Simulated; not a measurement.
`F[SiH2]O[SiH2]F` and `F[SiH2]S[SiH2]F` differ in one element.

PBE0-D4/def2-TZVP geometries, multiplicity 1. Each molecule was computed in one conformer, which needn't be the lowest.

```
                                                                                  property  `F[SiH2]O[SiH2]F`
                                            zero-point energy (PBE0-D4/def2-TZVP) / kJ/mol              120.5
                                                        HOMO energy (PBE0/def2-TZVPP) / eV              -9.40
                                                   HOMO–LUMO gap (ωB97M-V/def2-TZVPP) / eV              13.75
                                                       HOMO–LUMO gap (PBE/def2-TZVPP) / eV               7.40
                                                      HOMO–LUMO gap (PBE0/def2-TZVPP) / eV               9.76
ideal-gas entropy at 298 K and 1 bar (rigid rotor, harmonic PBE0-D4/def2-TZVP) / J/(mol·K)                364
```

**Question.** Give the same properties after the change, and the shifts. (Estimate.)

**Answer.** Computed: 
| property | `F[SiH2]S[SiH2]F` | shift |
| --- | --- | --- |
| zero-point energy (PBE0-D4/def2-TZVP) / kJ/mol | 113.4 | -7.1 |
| HOMO energy (PBE0/def2-TZVPP) / eV | -8.40 | 1.00 |
| HOMO–LUMO gap (ωB97M-V/def2-TZVPP) / eV | 12.01 | -1.74 |
| HOMO–LUMO gap (PBE/def2-TZVPP) / eV | 5.94 | -1.46 |
| HOMO–LUMO gap (PBE0/def2-TZVPP) / eV | 8.03 | -1.73 |
| ideal-gas entropy at 298 K and 1 bar (rigid rotor, harmonic PBE0-D4/def2-TZVP) / J/(mol·K) | 366 | 2 |

With PBE0 the HOMO rises by 1.00 eV and the LUMO falls by 0.73 eV, so the gap narrows by about 1.73 eV. PBE moves the HOMO by 0.76 eV and ωB97M-V by 1.11 eV. Modes under 60 cm⁻¹, often nearly free rotors, make the harmonic entropy too high.

Positive LUMOs are unbound, so they and the gaps depend on the basis.

Wall-clock times of runs on species here (9 atoms): PBE0-D4/def2-TZVPP single point (2 runs), 3.2 to 3.9 s each; B97M-V/def2-TZVPP single point (2 runs), 9 to 12 s each; wB97M-V/def2-TZVPP single point (2 runs), 11 to 16 s each; PBE0-D4/def2-TZVP relaxation (2 runs), 27 to 38 s each; PBE0-D4/def2-TZVP vibrational analysis (2 runs), 2 to 2.6 min each. They ran on 4 threads of Arm Neoverse V2 (where recorded). Some hosts were shared, and the program was a development build.
